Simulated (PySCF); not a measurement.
A coupled-cluster job on `FCC=[Se]`.

Method: EOM-CCSD/aug-cc-pVDZ, vertical, frozen core, gas phase (PySCF 2.14.0). Geometry: PBE0-D3(BJ)/def2-SVP. The command runs a driver script over a list of jobs; the input below is this job's line of settings and its coordinates in Å.

Command:
```bash
OMP_NUM_THREADS=1 python probes_run.py task.json out
```

Input:
```
{"job": {"kind": "eom", "basis": "aug-cc-pVDZ", "nee": 0}, "charge": 0, "multiplicity": 1}
F     -1.013466    -1.295259     0.368169
C     -0.664598    -0.039076     0.007086
C      0.800774     0.190323    -0.061838
Se     2.049698    -0.996014     0.230414
H     -1.101708     0.688283     0.720884
H     -1.099645     0.197025    -0.985859
H      1.065040     1.225611    -0.328991
```

Task: What does the run print?

Result: 
```
E(HF) = -2576.7118303825
E(MP2) = -2577.3382415518
E(CCSD) = -2577.3685244436
T1 diagnostic = 0.0148

EOM-IP-CCSD (eV)   Koopmans (eV)
   8.5669       8.9762
  10.6610      10.3544
  12.7449      13.7747
  13.4708      15.2370
  13.7386      15.7547
  16.4277      18.4805
  17.5398      19.8605
  17.5802      19.9320
```

Task: What share of the CCSD correlation energy does MP2 give?

Result: MP2 -0.62641 Eh against CCSD -0.65669 Eh: 95.4 %.

Summary of the converged run: CCSD correlation energy -0.6567 Eh; T1 diagnostic 0.015; first ionisation 8.57 eV.

Hardware: one thread of an Arm Neoverse V1, on a shared host. Cost: 2.9 min, 1.9 GiB resident at most.

One conformer stands for the species.
Labels such as C1 count atoms from 1, the log's own numbers from 0.
